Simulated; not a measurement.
Job for In(H)2(Me)(HOMe) (C2H9InO), SMILES CO.[CH3][InH2] (of its parts, which are bonded in the computed structure), neutral, multiplicity 1, PBE-D3(BJ)/def2-SVP.

Input:
```yaml
crystal:
  periodic: [false, false, false]
  atoms:
    - {symbol: In, position_ang: [0.51030163, -0.01162498, 0.44076854]}
    - {symbol: H, position_ang: [0.64655871, -1.75667840, 0.39790281]}
    - {symbol: H, position_ang: [1.89582488, 0.93286041, -0.05142948]}
    - {symbol: C, position_ang: [-1.12845795, 0.89509684, 1.53880109]}
    - {symbol: H, position_ang: [-1.25889392, 1.94889851, 1.25287623]}
    - {symbol: H, position_ang: [-0.92904142, 0.85517660, 2.62100901]}
    - {symbol: H, position_ang: [-2.07059081, 0.35718768, 1.35315901]}
    - {symbol: C, position_ang: [-1.37395577, -0.85146762, -2.18588377]}
    - {symbol: O, position_ang: [-0.45214972, 0.13117639, -1.75394064]}
    - {symbol: H, position_ang: [-1.83456309, -0.56660953, -3.14539160]}
    - {symbol: H, position_ang: [-2.16360724, -0.90956574, -1.42540712]}
    - {symbol: H, position_ang: [-0.90606267, -1.84553372, -2.27807440]}
    - {symbol: H, position_ang: [0.24727590, 0.24270161, -2.40828199]}
basis:
  gaussian:
    orbitals: def2-SVP
hamiltonian:
  xc: pbe
  dispersion: d3bj
relax: {f_tol: 0.002, max_steps: 200}
```

It prints:

```
WARN dft: RAYON_NUM_THREADS=1 ignored (pool sized by the plan → 1); use --threads N
Functional definition: PBE
integrals: 0.06 GiB planned
1297 factors; their error is unknown
mean field: 0.32 GiB planned
mean field evaluation 1: about -9418.9184 eV, gradient 7.3e1 eV
mean field evaluation 2: about -9393.1478 eV, gradient 1.2e2 eV
mean field evaluation 4: about -9431.7093 eV, gradient 9.9e0 eV
mean field evaluation 8: about -9431.8993 eV, gradient 1.5e-1 eV
mean field evaluation 16: about -9431.8646 eV, gradient 8.2e-5 eV
mean field -9431.86461774 eV, -346.6146315544 hartree, gradient 1.3e-5 eV, S^2 0.000000; 0 other end points of the search recorded, 0 dependent functions left out
the calculation of the forces begins
reference -9431.86466904 eV, -346.6146334396 hartree; 25, 25 occupied and 88, 88 virtual orbitals, 1297 factors
relax step   1: F+E_penalty+E_count = -9432.08330547 eV  Δ(F+E_penalty+E_count) = +0.000e0 eV  max|allowed force component| = 4.507e-1 eV/Å  Δτ_max = 0.0000 Å  (27 SCF iters, accepted)
these checks for a lower state are left out or cut short: starts, cluster_reference, orbital_swaps, neighbouring_geometries, increment
integrals: 0.06 GiB planned
1297 factors; their error is unknown
mean field: 0.32 GiB planned
mean field -9431.88403419 eV, -346.6153450959 hartree, gradient 1.8e-5 eV, S^2 0.000000; 0 other end points of the search recorded, 0 dependent functions left out
the calculation of the forces begins
reference -9431.88408552 eV, -346.6153469821 hartree; 25, 25 occupied and 88, 88 virtual orbitals, 1297 factors
relax step   2: F+E_penalty+E_count = -9432.10122668 eV  Δ(F+E_penalty+E_count) = -1.792e-2 eV  max|allowed force component| = 1.791e-1 eV/Å  Δτ_max = 0.0308 Å  (30 SCF iters, accepted)
these checks for a lower state are left out or cut short: starts, cluster_reference, orbital_swaps, neighbouring_geometries, increment
integrals: 0.06 GiB planned
1297 factors; their error is unknown
mean field: 0.32 GiB planned
mean field evaluation 32: about -9431.8862 eV, gradient 1.8e-5 eV
mean field -9431.88621379 eV, -346.6154251945 hartree, gradient 1.8e-5 eV, S^2 0.000000; 0 other end points of the search recorded, 0 dependent functions left out
the calculation of the forces begins
reference -9431.88626520 eV, -346.6154270839 hartree; 25, 25 occupied and 88, 88 virtual orbitals, 1297 factors
relax step   3: F+E_penalty+E_count = -9432.10338883 eV  Δ(F+E_penalty+E_count) = -2.162e-3 eV  max|allowed force component| = 5.841e-2 eV/Å  Δτ_max = 0.0203 Å  (30 SCF iters, accepted)
these checks for a lower state are left out or cut short: starts, cluster_reference, orbital_swaps, neighbouring_geometries, increment
integrals: 0.06 GiB planned
1297 factors; their error is unknown
mean field: 0.32 GiB planned
mean field -9431.88631861 eV, -346.6154290467 hartree, gradient 1.8e-5 eV, S^2 0.000000; 0 other end points of the search recorded, 0 dependent functions left out
the calculation of the forces begins
reference -9431.88637002 eV, -346.6154309360 hartree; 25, 25 occupied and 88, 88 virtual orbitals, 1297 factors
relax step   4: F+E_penalty+E_count = -9432.10371888 eV  Δ(F+E_penalty+E_count) = -3.301e-4 eV  max|allowed force component| = 3.354e-2 eV/Å  Δτ_max = 0.0166 Å  (30 SCF iters, accepted)
these checks for a lower state are left out or cut short: starts, cluster_reference, orbital_swaps, neighbouring_geometries, increment
integrals: 0.06 GiB planned
1297 factors; their error is unknown
mean field: 0.32 GiB planned
mean field -9431.88659125 eV, -346.6154390660 hartree, gradient 1.8e-5 eV, S^2 0.000000; 0 other end points of the search recorded, 0 dependent functions left out
the calculation of the forces begins
reference -9431.88664270 eV, -346.6154409567 hartree; 25, 25 occupied and 88, 88 virtual orbitals, 1297 factors
relax step   5: F+E_penalty+E_count = -9432.10396640 eV  Δ(F+E_penalty+E_count) = -2.475e-4 eV  max|allowed force component| = 1.760e-2 eV/Å  Δτ_max = 0.0122 Å  (30 SCF iters, accepted)
these checks for a lower state are left out or cut short: starts, cluster_reference, orbital_swaps, neighbouring_geometries, increment
integrals: 0.06 GiB planned
1297 factors; their error is unknown
mean field: 0.32 GiB planned
mean field -9431.88638950 eV, -346.6154316518 hartree, gradient 1.8e-5 eV, S^2 0.000000; 0 other end points of the search recorded, 0 dependent functions left out
the calculation of the forces begins
reference -9431.88644097 eV, -346.6154335433 hartree; 25, 25 occupied and 88, 88 virtual orbitals, 1297 factors
[...]
these checks for a lower state are left out or cut short: starts, cluster_reference, orbital_swaps, neighbouring_geometries, increment
integrals: 0.06 GiB planned
1297 factors; their error is unknown
mean field: 0.32 GiB planned
mean field evaluation 96: about -9431.8870 eV, gradient 4.3e-5 eV
mean field -9431.88703922 eV, -346.6154555287 hartree, gradient 1.9e-5 eV, S^2 0.000000; 0 other end points of the search recorded, 0 dependent functions left out
the calculation of the forces begins
reference -9431.88709074 eV, -346.6154574222 hartree; 25, 25 occupied and 88, 88 virtual orbitals, 1297 factors
relax step  13: F+E_penalty+E_count = -9432.10415120 eV  Δ(F+E_penalty+E_count) = -8.023e-6 eV  max|allowed force component| = 3.591e-3 eV/Å  Δτ_max = 0.0115 Å  (30 SCF iters, accepted)
these checks for a lower state are left out or cut short: starts, cluster_reference, orbital_swaps, neighbouring_geometries, increment
integrals: 0.06 GiB planned
1297 factors; their error is unknown
mean field: 0.32 GiB planned
mean field -9431.88703807 eV, -346.6154554865 hartree, gradient 1.9e-5 eV, S^2 0.000000; 0 other end points of the search recorded, 0 dependent functions left out
the calculation of the forces begins
reference -9431.88708957 eV, -346.6154573790 hartree; 25, 25 occupied and 88, 88 virtual orbitals, 1297 factors
relax step  14: F+E_penalty+E_count = -9432.10415048 eV  Δ(F+E_penalty+E_count) = +7.193e-7 eV  max|allowed force component| = 5.280e-3 eV/Å  Δτ_max = 0.0157 Å  (29 SCF iters, rejected (line search))
these checks for a lower state are left out or cut short: starts, cluster_reference, orbital_swaps, neighbouring_geometries, increment
integrals: 0.06 GiB planned
1297 factors; their error is unknown
mean field: 0.32 GiB planned
mean field -9431.88703154 eV, -346.6154552465 hartree, gradient 1.5e-5 eV, S^2 0.000000; 0 other end points of the search recorded, 0 dependent functions left out
the calculation of the forces begins
reference -9431.88708305 eV, -346.6154571395 hartree; 25, 25 occupied and 88, 88 virtual orbitals, 1297 factors
relax step  15: F+E_penalty+E_count = -9432.10416142 eV  Δ(F+E_penalty+E_count) = -1.023e-5 eV  max|allowed force component| = 2.283e-3 eV/Å  Δτ_max = 0.0077 Å  (23 SCF iters, accepted)
these checks for a lower state are left out or cut short: starts, cluster_reference, orbital_swaps, neighbouring_geometries, increment
integrals: 0.06 GiB planned
1297 factors; their error is unknown
mean field: 0.32 GiB planned
mean field -9431.88705287 eV, -346.6154560303 hartree, gradient 1.9e-5 eV, S^2 0.000000; 0 other end points of the search recorded, 0 dependent functions left out
the calculation of the forces begins
reference -9431.88710437 eV, -346.6154579230 hartree; 25, 25 occupied and 88, 88 virtual orbitals, 1297 factors
relax step  16: F+E_penalty+E_count = -9432.10416791 eV  Δ(F+E_penalty+E_count) = -6.486e-6 eV  max|allowed force component| = 4.476e-3 eV/Å  Δτ_max = 0.0142 Å  (29 SCF iters, accepted)
these checks for a lower state are left out or cut short: starts, cluster_reference, orbital_swaps, neighbouring_geometries, increment
integrals: 0.06 GiB planned
1297 factors; their error is unknown
mean field: 0.32 GiB planned
mean field -9431.88708769 eV, -346.6154573098 hartree, gradient 7.4e-6 eV, S^2 0.000000; 0 other end points of the search recorded, 0 dependent functions left out
the calculation of the forces begins
reference -9431.88713919 eV, -346.6154592025 hartree; 25, 25 occupied and 88, 88 virtual orbitals, 1297 factors
relax step  17: F+E_penalty+E_count = -9432.10417139 eV  Δ(F+E_penalty+E_count) = -3.487e-6 eV  max|allowed force component| = 2.925e-3 eV/Å  Δτ_max = 0.0063 Å  (22 SCF iters, accepted)
these checks for a lower state are left out or cut short: starts, cluster_reference, orbital_swaps, neighbouring_geometries, increment
integrals: 0.06 GiB planned
1297 factors; their error is unknown
mean field: 0.32 GiB planned
mean field evaluation 128: about -9431.8871 eV, gradient 1.6e-1 eV
mean field -9431.88718303 eV, -346.6154608137 hartree, gradient 1.9e-5 eV, S^2 0.000000; 0 other end points of the search recorded, 0 dependent functions left out
the calculation of the forces begins
reference -9431.88723455 eV, -346.6154627068 hartree; 25, 25 occupied and 88, 88 virtual orbitals, 1297 factors
relax step  18: F+E_penalty+E_count = -9432.10417414 eV  Δ(F+E_penalty+E_count) = -2.744e-6 eV  max|allowed force component| = 3.006e-3 eV/Å  Δτ_max = 0.0117 Å  (29 SCF iters, accepted)
these checks for a lower state are left out or cut short: starts, cluster_reference, orbital_swaps, neighbouring_geometries, increment
integrals: 0.06 GiB planned
1297 factors; their error is unknown
mean field: 0.32 GiB planned
mean field -9431.88715875 eV, -346.6154599213 hartree, gradient 2.4e-5 eV, S^2 0.000000; 0 other end points of the search recorded, 0 dependent functions left out
the calculation of the forces begins
reference -9431.88721026 eV, -346.6154618143 hartree; 25, 25 occupied and 88, 88 virtual orbitals, 1297 factors
relax step  19: F+E_penalty+E_count = -9432.10417500 eV  Δ(F+E_penalty+E_count) = -8.576e-7 eV  max|allowed force component| = 2.360e-3 eV/Å  Δτ_max = 0.0013 Å  (20 SCF iters, accepted)
these checks for a lower state are left out or cut short: starts, cluster_reference, orbital_swaps, neighbouring_geometries, increment
integrals: 0.06 GiB planned
1297 factors; their error is unknown
mean field: 0.32 GiB planned
mean field -9431.88716542 eV, -346.6154601664 hartree, gradient 6.1e-5 eV, S^2 0.000000; 0 other end points of the search recorded, 0 dependent functions left out
the calculation of the forces begins
reference -9431.88721693 eV, -346.6154620594 hartree; 25, 25 occupied and 88, 88 virtual orbitals, 1297 factors
relax step  20: F+E_penalty+E_count = -9432.10417568 eV  Δ(F+E_penalty+E_count) = -6.847e-7 eV  max|allowed force component| = 1.815e-3 eV/Å  Δτ_max = 0.0004 Å  (19 SCF iters, accepted)
integrals: 0.06 GiB planned
1297 factors; their error is unknown
mean field: 0.32 GiB planned
mean field evaluation 160: about -9431.8872 eV, gradient 8.9e-5 eV
mean field -9431.88716542 eV, -346.6154601664 hartree, gradient 6.1e-5 eV, S^2 0.000000; 1 other end points of the search recorded, 0 dependent functions left out
the calculation of the forces begins
reference -9431.88721693 eV, -346.6154620594 hartree; 25, 25 occupied and 88, 88 virtual orbitals, 1297 factors
Total energy: -9432.10422719 eV, -346.6234370394 hartree
Atom 0 at     0.503843     0.002047     0.435233 Å, force    -0.000023     0.000012     0.000041 eV/Å
Atom 1 at     0.629307    -1.756649     0.364652 Å, force    -0.000048     0.000021    -0.000094 eV/Å
Atom 2 at     1.890046     0.949707    -0.096369 Å, force    -0.000044     0.000037    -0.000081 eV/Å
Atom 3 at    -1.121850     0.913103     1.580566 Å, force     0.000003     0.000049     0.000034 eV/Å
Atom 4 at    -1.195475     1.997449     1.369978 Å, force    -0.000007     0.000017     0.000043 eV/Å
Atom 5 at    -0.945233     0.776953     2.666595 Å, force    -0.000016     0.000033    -0.000001 eV/Å
Atom 6 at    -2.087482     0.429672     1.330798 Å, force     0.000076    -0.000051    -0.000039 eV/Å
Atom 7 at    -1.372632    -0.874575    -2.206896 Å, force     0.000100    -0.000203    -0.000440 eV/Å
Atom 8 at    -0.496190     0.170958    -1.776208 Å, force     0.000622     0.001420     0.001815 eV/Å
Atom 9 at    -1.786041    -0.658157    -3.214847 Å, force    -0.000398    -0.000250    -0.000446 eV/Å
Atom 10 at    -2.209732    -0.908262    -1.484393 Å, force    -0.000454    -0.000235     0.000002 eV/Å
Atom 11 at    -0.873846    -1.868053    -2.209985 Å, force    -0.000081    -0.000482    -0.000090 eV/Å
Atom 12 at     0.247923     0.247426    -2.403014 Å, force     0.000270    -0.000369    -0.000743 eV/Å
Dipole moment:    -0.295599    -0.125726    -0.668908 e Å
```

Self-consistency was reached.
